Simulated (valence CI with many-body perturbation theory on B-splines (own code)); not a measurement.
**Valence orbitals of Mt CII**

Level of theory: valence CI with perturbative core correlation (CI+MBPT): six valence electrons over a frozen Dirac-Fock core [He], a basis of 9 s, 9 p, 8 d, 6 f, 3 g, 1 h functions for each j, with the one-electron correlation potential Σ1, the two-electron term Σ2, the three-electron term Σ3, Breit, model QED; selected CI, second order for the rest, scaled by the run's own slope (own B-spline code, finite nucleus).

No measured spectrum was set against this ion. As an estimate, large intervals hold to a few tenths of a per cent, small ones and those within an open d or f shell to about a per cent. Among the levels kept, up to 4300 cm⁻¹ of a level comes from second order outside the variational space, and about a tenth of that is noise between levels of different J, which matters for small intervals.

These are the spectroscopic orbitals of the CI (the correlating ones are not listed), shaped by the core and the other valence electrons. h is the expectation value of the core's Dirac-Fock operator, without the valence repulsion; Σ1 is computed up to l = 3 at one energy for each symmetry, that of its lowest orbital but kept below the first core excitation, so for empty shells it is not the orbital's own correlation shift; Breit and QED include the response of the core, and the two lowest orbitals of each symmetry also the frequency dependence of Breit exchange, which makes a step in that column.

| Orbital | h (hartree) | Σ1 (cm⁻¹) | Breit (cm⁻¹) | QED (cm⁻¹) | ⟨r⟩ (bohr) |
| --- | --- | --- | --- | --- | --- |
| 2s1/2 | -1877.1 | -2444 | 526212 | 766274 | 0.04168 |
| 3s1/2 | -785.65 | -669 | 137488 | 211356 | 0.1030 |
| 4s1/2 | -423.24 | -264 | 51868 | 83624 | 0.1940 |
| 5s1/2 | -262.98 | -130 | 25187 | 40987 | 0.3143 |
| 2p1/2 | -1865.5 | -9787 | 1103255 | 176739 | 0.03252 |
| 3p1/2 | -782.63 | -2392 | 267913 | 36615 | 0.09438 |
| 4p1/2 | -422.06 | -922 | 96411 | 13793 | 0.1859 |
| 5p1/2 | -262.4 | -447 | 46386 | 6646 | 0.3067 |
| 2p3/2 | -1492.2 | -2360 | 196364 | 142114 | 0.04473 |
| 3p3/2 | -671.46 | -618 | 59881 | 37837 | 0.1124 |
| 4p3/2 | -376.15 | -248 | 38851 | 15254 | 0.2102 |
| 5p3/2 | -239.37 | -124 | 19644 | 7621 | 0.3373 |
| 3d3/2 | -670.22 | -238 | 7030 | 2854 | 0.09415 |
| 4d3/2 | -375.64 | -110 | 3960 | 2091 | 0.1923 |
| 5d3/2 | -239.11 | -57.9 | 1767 | 1245 | 0.3199 |
| 3d5/2 | -646.23 | -156 | 1926 | 10908 | 0.09932 |
| 4d5/2 | -365.38 | -70.5 | 1105 | 5317 | 0.1987 |
| 5d5/2 | -233.84 | -37.1 | 545 | 2869 | 0.3276 |
| 4f5/2 | -365.19 | -14.8 | 35.4 | -1046 | 0.1702 |
| 5f5/2 | -233.75 | -8.7 | 29.8 | -479 | 0.2994 |
| 4f7/2 | -360.47 | -12.5 | 10.8 | 1086 | 0.1736 |
| 5f7/2 | -231.32 | -7.2 | 9.1 | 611 | 0.3033 |
| 5g7/2 | -231.29 |  | 0.1 | -362 | 0.2643 |
| 5g9/2 | -229.88 |  | 0.0 | 289 | 0.2668 |

Among the shells of the start configuration 2s2 2p4, Σ1 is largest in size for 2p1/2, where it is 0.0024 % of h.

Lowest root of each symmetry, sizes in configuration state functions:

```
J  Parity  Roots  Reference  Variational  Second order  Change by selected CI (cm⁻¹)  Change by second order (cm⁻¹)
0    even      8         28        43436         66625                       -109272                             -2
1    even     11         63        59998        319888                        -79615                           -582
2    even     13         73        59966        521351                       -104885                           -669
3    even      7         52        59986        546948                        -93831                          -1296
4    even      3         28        60000        294441                        -85653                           -305
5    even      2         12        56412        205488                        -85529                            -91
0     odd      6         28        43422         73405                        -77721                             -4
1     odd     13         70        59959        328754                       -106896                           -632
2     odd     12         74        59995        481988                        -95063                          -1561
3     odd      7         53        59999        498040                        -94643                          -1159
4     odd      3         29        59995        257623                        -90305                           -235
```

Time and hardware: the run behind this needed 5 min of wall time on one thread of Intel Xeon at 2.3 GHz. The host was shared, so the time is rough.
